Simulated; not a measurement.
Values are calculated unless marked as measured or tabulated.
Species: Sg+. Configuration: [Rn] 5f14 6d3 7s2.

Level of theory: Dirac Kohn-Sham, PBE, spin-unpolarised, spherical densities, finite nucleus; open shells are shared between the two j in proportion to 2j + 1; Fermi nuclear charge, rms radius 5.97 fm (estimated from 0.836 A^(1/3) + 0.57 fm) (a radial shooting solver on a logarithmic mesh with Libxc functionals).

Energy parts (hartree):
| part | energy |
|---|---|
| total | -40745.2963 |
| kinetic | 54957.2388 |
| electron-nucleus | -109846.9165 |
| Hartree | 14772.9275 |
| exchange-correlation | -628.5462 |

Orbitals (lengths in bohr, moments of r in powers of bohr):
orbital  occ.  eigenvalue (hartree)   <1/r>
1s1/2       2             -6068.241   162.6
2s1/2       2             -1200.985   42.71
2p1/2       2             -1166.778   42.99
2p3/2       4             -873.8603   26.91
3s1/2       2             -316.6803   15.19
3p1/2       2             -300.3112   15.16
3p3/2       4             -230.3909   10.88
3d3/2       4             -204.7307   10.79
3d5/2       6             -191.9841   10.07
4s1/2       2             -87.56446   6.495
4p1/2       2             -79.73095   6.403
4p3/2       4             -60.26282   4.944
4d3/2       4             -47.99828   4.774
4d5/2       6             -44.67971   4.522
4f5/2       6             -28.53349   4.298
4f7/2       8             -27.58127   4.203
5s1/2       2             -21.46035   2.978
5p1/2       2             -18.08624   2.871
5p3/2       4             -12.78186   2.304
5d3/2       4              -7.85762   2.091
5d5/2       6              -7.08687   1.987
6s1/2       2              -3.63787   1.268
6p1/2       2              -2.54336   1.148
6p3/2       4              -1.61767  0.9033
5f5/2       6              -1.48732   1.542
5f7/2       8              -1.35128   1.498
7s1/2       2              -0.52132  0.4531
6d3/2     1.2              -0.47143  0.6193
6d5/2     1.8              -0.41279  0.5742

The highest occupied level is 6d5/2 at -11.232 eV. The electron density at the nucleus is 2.053e+07 e/bohr^3.

The calculation behind this took 0.18 s (wall time) on one thread (processor not recorded).
